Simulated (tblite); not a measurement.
C5H7O3 (doublet state).
Numbering: `[CH3:1][O:2][C@H:3]1[CH:4][O:5][CH:6]=[CH:7][O:8]1` (hydrogens: H9, H10, H11 on C1; H12 on C3; H13 on C4; H14 on C6; H15 on C7)

The geometry is computed with GFN2-xTB (gas phase). This method treats the open shell by occupation alone, without spin polarisation.

(1) Give the optimised bond lengths and angles.

Answers

(1) 
```tsv
bond	length (Å)	order
C1–O2	1.412	single
O2–C3	1.408	single
C3–C4	1.490	single
C4–O5	1.349	single
O5–C6	1.351	single
C6=C7	1.340	double
C7–O8	1.368	single
C3–O8	1.421	single
C1–H9, C1–H10, C1–H11	1.092	single
C3–H12	1.102	single
C4–H13	1.073	single
C6–H14	1.075	single
C7–H15	1.076	single
```

Bonds in one row agree within 0.01 Å and their mean is given. Orders are formal, as drawn. A selection of angles:
```tsv
angle	degrees
O2–C1–H9	111.2
O2–C1–H10	106.0
H9–C1–H10	109.9
C1–O2–C3	114.2
O2–C3–C4	108.6
O2–C3–O8	110.4
O2–C3–H12	110.0
C4–C3–O8	111.2
C4–C3–H12	111.2
O8–C3–H12	105.4
C3–C4–O5	118.6
C3–C4–H13	121.4
O5–C4–H13	114.4
C4–O5–C6	116.3
O5–C6–C7	122.5
O5–C6–H14	113.6
C7–C6–H14	123.9
C6–C7–O8	123.0
C6–C7–H15	123.7
O8–C7–H15	113.3
C3–O8–C7	113.2
```

Dihedral angles: C1–O2–C3–C4 170° (antiperiplanar); O2–C3–C4–O5 78° (synclinal); C3–C4–O5–C6 21° (synperiplanar); C4–O5–C6–C7 2° (synperiplanar); O5–C6–C7–O8 -2° (synperiplanar); C6–C7–O8–C3 -22° (synperiplanar); O2–C3–O8–C7 -79° (synclinal).

Of the pairs four or more bonds apart, O8···H9 is among the closest relative to their van der Waals radii: 2.59 Å, 95 % of the sum of Bondi's values. C6 (carbon bonded to C, O and H) is planar (angles 123.9°, 122.5° and 113.6°, sum 360.0°, 0.01 Å off the plane of its three neighbours). The C–C distances run from 1.340 Å (C6=C7, drawn double) to 1.490 Å (C3–C4, drawn single), a spread of 0.150 Å. The 6 C–O bonds span 1.349 Å (C4–O5, drawn single) to 1.421 Å (C3–O8, drawn single), a spread of 0.072 Å. The 6-membered ring C3–C4–O5–C6–C7–O8 has internal angles of 111.2° to 123.0°; it is puckered, 0.15 Å rms from its mean plane, widest ring torsion 43°. C7 (carbon bonded to C, O and H) is planar (angles 123.7°, 123.0° and 113.3°, sum 360.0°, 0.01 Å off the plane of its three neighbours). O5 (oxygen bonded to 2 C) is bent (angle 116.3°).

Point group: C1 (no symmetry element, even within 0.4 Å). Its GFN2-xTB frequencies are all real (lowest 80 cm⁻¹). 3 starts were optimised and ended at 0.00, 2.91 and 2.95 kcal/mol (GFN2-xTB); the lowest of these is shown.

One conformer stands for the species.

Wall times with 15 atoms in the input: GFN2-xTB harmonic vibrations run, 0.35 s; GFN2-xTB geometry optimisation, 0.49 s. They ran on one thread of Arm Neoverse V2. The times give a sense of scale, and aren't a controlled comparison. The hosts were shared with other jobs, which can slow a run.
